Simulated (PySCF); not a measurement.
## Spin-rotation constants: `C[C@]12C[C@H]3C[C@H](C[C@H](C3)C1)C2`, C11H18

Geometry:
| atom | x (Å) | y (Å) | z (Å) |
| --- | --- | --- | --- |
| C1 | 2.455 | 0.936 | 0.631 |
| C2 | 1.065 | 0.407 | 0.274 |
| C3 | 0.744 | 0.714 | -1.192 |
| C4 | -0.644 | 0.184 | -1.549 |
| C5 | -0.685 | -1.328 | -1.335 |
| C6 | -0.380 | -1.638 | 0.130 |
| C7 | -1.426 | -0.971 | 1.021 |
| C8 | -1.383 | 0.541 | 0.803 |
| C9 | -1.690 | 0.853 | -0.660 |
| C10 | 0.005 | 1.069 | 1.159 |
| C11 | 1.008 | -1.109 | 0.485 |
| H12 | 2.691 | 0.719 | 1.671 |
| H13 | 2.503 | 2.014 | 0.487 |
| H14 | 3.214 | 0.472 | 0.004 |
| H15 | 1.495 | 0.251 | -1.838 |
| H16 | 0.781 | 1.793 | -1.358 |
| H17 | -0.859 | 0.409 | -2.600 |
| H18 | 0.049 | -1.817 | -1.979 |
| H19 | -1.672 | -1.715 | -1.599 |
| H20 | -0.406 | -2.723 | 0.287 |
| H21 | -1.224 | -1.202 | 2.070 |
| H22 | -2.420 | -1.354 | 0.780 |
| H23 | -2.130 | 1.024 | 1.444 |
| H24 | -1.678 | 1.934 | -0.821 |
| H25 | -2.687 | 0.488 | -0.918 |
| H26 | 0.036 | 2.153 | 1.020 |
| H27 | 0.222 | 0.862 | 2.210 |
| H28 | 1.238 | -1.343 | 1.528 |
| H29 | 1.761 | -1.596 | -0.140 |

Level of theory: GIAO PBE/pcSseg-1 magnetisability, rotational g tensor and spin-rotation constants, non-relativistic, gas phase (PySCF). Geometry: GFN2-xTB.

Q: Give the nuclear spin-rotation constants along the inertial axes (H = +C I·J) beside the isotropic shieldings.

A: Rotational constants 1.6942, 1.1833, 1.1833 GHz. A star marks the isotopologue with that one atom substituted, in its own axes.
| atom | isotope | Caa (kHz) | Cbb (kHz) | Ccc (kHz) | mean (kHz) | σ (ppm) |
| --- | --- | --- | --- | --- | --- | --- |
| H12 | 1H | -0.152 | -0.066 | -0.066 | -0.095 | 30.8 |
| H13 | 1H | -0.152 | -0.066 | -0.066 | -0.095 | 30.8 |
| H14 | 1H | -0.152 | -0.066 | -0.066 | -0.095 | 30.8 |
| H15 | 1H | -0.159 | -0.054 | -0.054 | -0.089 | 30.0 |
| H16 | 1H | -0.159 | -0.054 | -0.054 | -0.089 | 30.0 |
| H17 | 1H | -0.159 | -0.049 | -0.049 | -0.086 | 29.6 |
| H18 | 1H | -0.171 | -0.048 | -0.048 | -0.089 | 29.8 |
| H19 | 1H | 0.077 | -0.133 | -0.133 | -0.063 | 29.7 |
| H20 | 1H | -0.159 | -0.049 | -0.049 | -0.086 | 29.6 |
| H21 | 1H | -0.171 | -0.048 | -0.048 | -0.089 | 29.8 |
| H22 | 1H | 0.077 | -0.133 | -0.133 | -0.063 | 29.7 |
| H23 | 1H | -0.159 | -0.049 | -0.049 | -0.086 | 29.6 |
| H24 | 1H | -0.171 | -0.048 | -0.048 | -0.089 | 29.8 |
| H25 | 1H | 0.077 | -0.133 | -0.133 | -0.063 | 29.7 |
| H26 | 1H | -0.159 | -0.054 | -0.054 | -0.089 | 30.0 |
| H27 | 1H | -0.159 | -0.054 | -0.054 | -0.089 | 30.0 |
| H28 | 1H | -0.159 | -0.054 | -0.054 | -0.089 | 30.0 |
| H29 | 1H | -0.159 | -0.054 | -0.054 | -0.089 | 30.0 |
| C1 | 13C* | 0.224 | 0.231 | 0.231 | 0.229 | 147.0 |
| C2 | 13C* | 0.292 | 0.204 | 0.204 | 0.234 | 148.9 |
| C3 | 13C* | 0.342 | 0.237 | 0.225 | 0.268 | 132.8 |
| C4 | 13C* | 0.300 | 0.197 | 0.213 | 0.237 | 147.6 |
| C5 | 13C* | 0.307 | 0.222 | 0.224 | 0.251 | 139.8 |

Where two moments of inertia are equal or nearly so, the constants along those axes are given as their average.
For the geometry as given, no vibrational averaging.

The PySCF run behind this (29 atoms in its input) took 2.4 min (wall time) on one thread of Arm Neoverse V1, with a peak memory of 1.2 GiB. The host was shared with other jobs, which can slow a run.
